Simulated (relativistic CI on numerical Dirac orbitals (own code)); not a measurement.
## Level scheme of Cm27+

Computed by Dirac-Coulomb-Breit CI, KLI orbitals optimised for each configuration, QED by a radiative potential, unscaled Slater integrals (own radial code, finite nucleus).

Configurations in the expansion (outside the closed core [Kr] 4d10): 4f14.5s2.5p6.5d, 4f14.5s2.5p6.5f, 4f14.5s2.5p5.5d2, 4f14.5s2.5p6.6s, 4f14.5s2.5p6.5g, 4f14.5s.5p6.5d2, 4f14.5s2.5p5.5d.5f, 4f14.5s2.5p6.6p, 4f14.5s2.5p5.5d.5g, 4f14.5s.5p6.5d.5f, 4f14.5s2.5p6.6d, 4f14.5s2.5p5.5d.6s, 4f14.5s.5p6.5d.5g, 4f14.5s2.5p6.6f, 4f14.5s2.5p6.7s, 4f14.5s2.5p5.5d.6p, 4f14.5s2.5p6.7p, 4f14.5s2.5p6.6g, 4f13.5s2.5p6.5d2, 4f14.5p6.5d3, 4f14.5p5.5d4, 4f14.5p5.5d3.5f, 4f14.5p6.5d.5f2, 4f14.5p6.5f3, 4f14.5p5.5d2.5f2, 4f14.5p6.5f2.6s, 4f14.5p6.5f2.5g, 4f14.5p5.5d.5f3, 4f14.5s.5p6.5f2, 4f14.5s.5p5.5f3. Double excitations out of closed p, d and f shells are left out; levels of such configurations are missing from the list, as are those of other unlisted configurations, and high levels can miss mixing partners. These lack a partner that the ground configuration has and come out too high: 4f14.5s2.5p5.5d.5g, 4f14.5s2.5p5.5d.6s, 4f14.5s2.5p5.5d.6p, 4f13.5s2.5p6.5d2, 4f14.5s2.5p6.6p.

The lowest level is 4f14.5s2.5p6.5d 2D_3/2, with 100 % of that term; Hund's rules for 4f14.5s2.5p6.5d give 2D with J = 3/2, in agreement.

| No. | Configuration | Term | J | E (cm⁻¹) | % | Landé g |
| --- | --- | --- | --- | --- | --- | --- |
| 1 | 4f14.5s2.5p6.5d | 2D | 3/2 | 0 | 100 | 0.797 |
| 2 | 4f14.5s2.5p6.5d | 2D | 5/2 | 121504 | 100 | 1.198 |
| 3 | 5p5.5d2(3F) | 4D° | 3/2 | 891680 | 43 | 0.988 |
| 4 | 5p5.5d2(3F) | 4D° | 1/2 | 894497 | 85 | 0.121 |
| 5 | 5p5.5d2(3F) | 4F° | 5/2 | 910389 | 36 | 1.023 |
| 6 | 5p5.5d2(3F) | 2G° | 7/2 | 919963 | 32 | 1.026 |
| 7 | 5p5.5d2(1S) | 2P° | 3/2 | 958760 | 27 | 1.352 |
| 8 | 5p5.5d2(3F) | 4D° | 5/2 | 998392 | 47 | 1.307 |
| 9 | 5p5.5d2(3F) | 4G° | 9/2 | 1015285 | 70 | 1.179 |
| 10 | 5p5.5d2(3P) | 4D° | 7/2 | 1017481 | 41 | 1.276 |
| 11 | 5p5.5d2(3F) | 4D° | 3/2 | 1029089 | 42 | 1.087 |
| 12 | 5p5.5d2(3P) | 4P° | 5/2 | 1030988 | 37 | 1.204 |
| 13 | 5p5.5d2(1G) | 2H° | 11/2 | 1037172 | 62 | 1.157 |
| 14 | 5p5.5d2(3F) | 2G° | 7/2 | 1043296 | 45 | 1.065 |
| 15 | 5p5.5d2(3P) | 4P° | 1/2 | 1053568 | 32 | 1.638 |
| 16 | 5p5.5d2(1G) | 2F° | 7/2 | 1066071 | 35 | 1.161 |
| 17 | 5p5.5d2(3P) | 4D° | 5/2 | 1069640 | 43 | 1.229 |
| 18 | 5p5.5d2(3P) | 4S° | 3/2 | 1075880 | 32 | 1.408 |
| 19 | 5p5.5d2(1G) | 2G° | 9/2 | 1080822 | 59 | 1.119 |
| 20 | 5p5.5d2(1G) | 2F° | 5/2 | 1118913 | 63 | 0.870 |
| 21 | 5p5.5d2(3F) | 4G° | 11/2 | 1137753 | 62 | 1.202 |
| 22 | 5p5.5d2(3P) | 2D° | 3/2 | 1147802 | 39 | 0.859 |
| 23 | 5p5.5d2(1D) | 2D° | 5/2 | 1150972 | 53 | 1.212 |
| 24 | 5p5.5d2(1D) | 2F° | 7/2 | 1156282 | 46 | 1.224 |
| 25 | 5p5.5d2(1G) | 2G° | 9/2 | 1164192 | 47 | 1.181 |
| 26 | 5p5.5d2(1D) | 2P° | 1/2 | 1175011 | 69 | 0.995 |
| 27 | 5p5.5d2(3P) | 2P° | 1/2 | 1197381 | 59 | 0.828 |
| 28 | 5p5.5d2(3F) | 2F° | 7/2 | 1218359 | 40 | 1.169 |
| 29 | 5p5.5d2(1S) | 2P° | 3/2 | 1235535 | 60 | 1.273 |
| 30 | 5p5.5d2(3P) | 2P° | 3/2 | 1292428 | 48 | 1.330 |
| 31 | 5p5.5d2(3F) | 2D° | 5/2 | 1299486 | 51 | 1.160 |
| 32 | 4f14.5s2.5p6.5f | 2F° | 5/2 | 1340724 | 71 | 0.865 |
| 33 | 4f14.5s2.5p6.5f | 2F° | 7/2 | 1348714 | 74 | 1.122 |
| 34 | 4f14.5s2.5p6.6s | 2S | 1/2 | 1402221 | 99 | 2.000 |
| 35 | 5p5.5d2(3F) | 4G° | 5/2 | 1628898 | 46 | 0.756 |
| 36 | 4f14.5s2.5p6.6p | 2P° | 1/2 | 1685537 | 89 | 0.661 |
| 37 | 5p5.5d2(3P) | 2P° | 1/2 | 1721913 | 49 | 0.603 |
| 38 | 5p5.5d2(3F) | 4G° | 7/2 | 1723034 | 48 | 1.019 |
| 39 | 4f14.5s2.5p5.5d2 | 2D° | 5/2 | 1729042 | 28 | 1.065 |
| 40 | 5p5.5d2(3F) | 2D° | 3/2 | 1734758 | 36 | 0.974 |
| 41 | 5p5.5d2(3P) | 4P° | 1/2 | 1741584 | 46 | 1.798 |
| 42 | 5p5.5d2(1G) | 2H° | 9/2 | 1751875 | 48 | 1.033 |
| 43 | 5p5.5d2(3F) | 2D° | 3/2 | 1753584 | 54 | 0.969 |
| 44 | 5p5.5d2(3F) | 4D° | 7/2 | 1838017 | 43 | 1.273 |
| 45 | 5p5.5d2(3F) | 2D° | 5/2 | 1839670 | 47 | 1.148 |
| 46 | 5p5.5d2(3P) | 2P° | 3/2 | 1852893 | 51 | 1.252 |
| 47 | 5p5.5d2(1G) | 2F° | 7/2 | 1861919 | 50 | 1.071 |
| 48 | 5p5.5d2(3F) | 2G° | 9/2 | 1869470 | 42 | 1.113 |
| 49 | 4f14.5s2.5p5.5d2 | 2P° | 3/2 | 1871244 | 32 | 1.417 |
| 50 | 5p5.5d2(1D) | 2F° | 5/2 | 1881588 | 37 | 1.105 |
| 51 | 5p5.5d2(1S) | 2P° | 1/2 | 1927376 | 80 | 0.665 |
| 52 | 4f14.5s2.5p6.6p | 2P° | 3/2 | 1977336 | 99 | 1.332 |
| 53 | 4f14.5s2.5p5.5d.5f | 4G | 5/2 | 2114795 | 88 | 0.609 |
| 54 | 4f14.5s2.5p5.5d.5f | 4F | 3/2 | 2123888 | 47 | 0.532 |
| 55 | 4f14.5s2.5p5.5d.5f | 4G | 7/2 | 2146974 | 58 | 0.917 |
| 56 | 4f14.5s2.5p5.5d.5f | 4F | 5/2 | 2147592 | 33 | 1.027 |
| 57 | 4f14.5s2.5p5.5d.5f | 2I | 11/2 | 2158719 | 43 | 0.975 |
| 58 | 4f14.5s2.5p5.5d.5f | 4D | 1/2 | 2167149 | 31 | 1.336 |
| 59 | 4f14.5s2.5p5.5d.5f | 4H | 9/2 | 2173270 | 36 | 0.943 |
| 60 | 4f14.5s2.5p5.5d.5f | 4D | 1/2 | 2179745 | 47 | 1.159 |
| 61 | 4f14.5s2.5p5.5d.5f | 4D | 3/2 | 2181119 | 41 | 0.917 |
| 62 | 4f14.5s2.5p5.5d.5f | 4F | 5/2 | 2187541 | 40 | 1.068 |
| 63 | 4f14.5s2.5p5.5d.5f | 2G | 7/2 | 2189548 | 26 | 1.126 |
| 64 | 4f14.5s2.5p5.5d.5f | 2F | 7/2 | 2191347 | 32 | 1.064 |
| 65 | 4f14.5s2.5p5.5d.5f | 4G | 9/2 | 2200472 | 48 | 1.168 |
| 66 | 4f14.5s2.5p5.5d.5f | 4I | 13/2 | 2203524 | 67 | 1.107 |
| 67 | 4f14.5s2.5p5.5d.5f | 2H | 11/2 | 2206753 | 41 | 1.146 |
| 68 | 4f14.5s2.5p5.5d.5f | 4D | 7/2 | 2214620 | 30 | 1.181 |
| 69 | 4f14.5s2.5p5.5d.5f | 2H | 9/2 | 2216949 | 36 | 1.040 |
| 70 | 4f14.5s2.5p5.5d.5f | 2F | 5/2 | 2217741 | 40 | 1.092 |

Energies count from the lowest computed level; ° marks odd parity. Percentages are summed over parent terms; the parents shown are those of the largest component, closed shells are left out there.

The mean weight of the leading LS term, summed over parents, in these 70 levels is 51 %, and that of the leading jj configuration (from the same eigenvectors) 87 %, so jj coupling describes them better and the LS labels are nominal.

At this charge energies of transitions that change n are usually good to better than 1 %, and those within a shell (Δn = 0) to a few per cent.

LS names give the leading component of a level, which can be under half, so a name can repeat, a term be missing and a line seem to break the LS rules.

Time and hardware: the calculation behind this took 9.9 s (wall time) on one thread of Intel Xeon 6975P-C (Granite Rapids). The host was shared with other jobs, which can slow a run.
